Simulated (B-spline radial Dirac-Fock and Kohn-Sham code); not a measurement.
Electron momentum distribution of Db⁶⁷⁺: Compton profiles

System: dubnium as Db⁶⁷⁺, configuration [Kr] 4d2 (predicted ground configuration).

Input file task.json (cfg lists n, l and occupation; rrms is the nuclear radius in fm):

```json
{"items": [{
  "Z": 105,
  "q": 67,
  "cfg": [[1, 0, 2], [2, 0, 2], [2, 1, 6], [3, 0, 2], [3, 1, 6], [3, 2, 10], [4, 0, 2], [4, 1, 6], [4, 2, 2]],
  "A": 268,
  "rrms": 5.9599,
  "do": ["scatter"],
  "s": [0.0, 0.05, 0.1, 0.15, 0.2, 0.25, 0.3, 0.35, 0.4, 0.45, 0.5, 0.6, 0.7, 0.8, 0.9, 1.0, 1.1, 1.2, 1.4, 1.6, 1.8, 2.0, 2.5, 3.0, 3.5, 4.0, 5.0, 6.0],
  "pz": [0, 0.1, 0.2, 0.3, 0.4, 0.5, 0.6, 0.8, 1.0, 1.2, 1.4, 1.6, 1.8, 2.0, 2.5, 3.0, 4.0, 5.0, 7.0, 10.0, 15.0, 20.0, 30.0, 40.0, 60.0, 100.0],
  "hv_scatter": [1000, 2000, 10000, 17479.3, 20000, 30000, 100000, 200000]
}]}
```

Run with: `python xray_run.py task.json out`

Model: the impulse approximation on Dirac-Fock orbitals of the configuration average with a finite nucleus. Program: a radial atomic solver. pz is in atomic units of momentum; subshell profiles are per electron, for a selection of subshells; open shells are spread over both j values by their weights.

```tsv
pz	J total	J 2p3/2	J 3d5/2	J 4p3/2	J 4d5/2
0	1.171	0.0130	0.0208	0.0558	0.0414
0.6	1.168	0.0130	0.0208	0.0558	0.0414
0.8	1.166	0.0130	0.0208	0.0558	0.0414
1	1.164	0.0130	0.0208	0.0558	0.0414
1.2	1.161	0.0130	0.0208	0.0558	0.0414
1.4	1.157	0.0130	0.0208	0.0557	0.0414
1.6	1.152	0.0130	0.0208	0.0556	0.0414
1.8	1.148	0.0130	0.0208	0.0555	0.0414
2	1.142	0.0130	0.0208	0.0554	0.0414
2.5	1.125	0.0130	0.0208	0.0548	0.0413
3	1.105	0.0130	0.0208	0.0538	0.0413
4	1.052	0.0130	0.0208	0.0504	0.0410
5	0.9873	0.0130	0.0208	0.0449	0.0402
7	0.8375	0.0130	0.0207	0.0299	0.0359
10	0.6357	0.0129	0.0202	0.0115	0.0230
15	0.4371	0.0123	0.0174	0.00598	0.00578
20	0.3032	0.0112	0.0127	0.00437	0.00278
30	0.1417	0.00806	0.00467	0.000664	0.00199
40	0.07449	0.00497	0.00142	0.000457	0.000724
60	0.02654	0.00154	0.000139	0.000229	7.34e-05
100	0.006865	0.000158	3.36e-06	2.34e-05	1.72e-06
```

J(0) = 1.171. The 4p3/2 subshell gives the largest part, 19 %.

Mean momentum ⟨p⟩ by subshell (a.u.): 1s1/2 148, 2s1/2 52.4, 2p1/2 67.1, 2p3/2 48.5, 3s1/2 25.6, 3p1/2 30.3, 3p3/2 24.9, 3d3/2 29.6, 3d5/2 28.2, 4s1/2 15.4, 4p1/2 17.3, 4p3/2 15.3, 4d3/2 17.3, 4d5/2 16.8.

Values without a named source are computed, but for edge energies of neutral atoms, which are taken from tables.
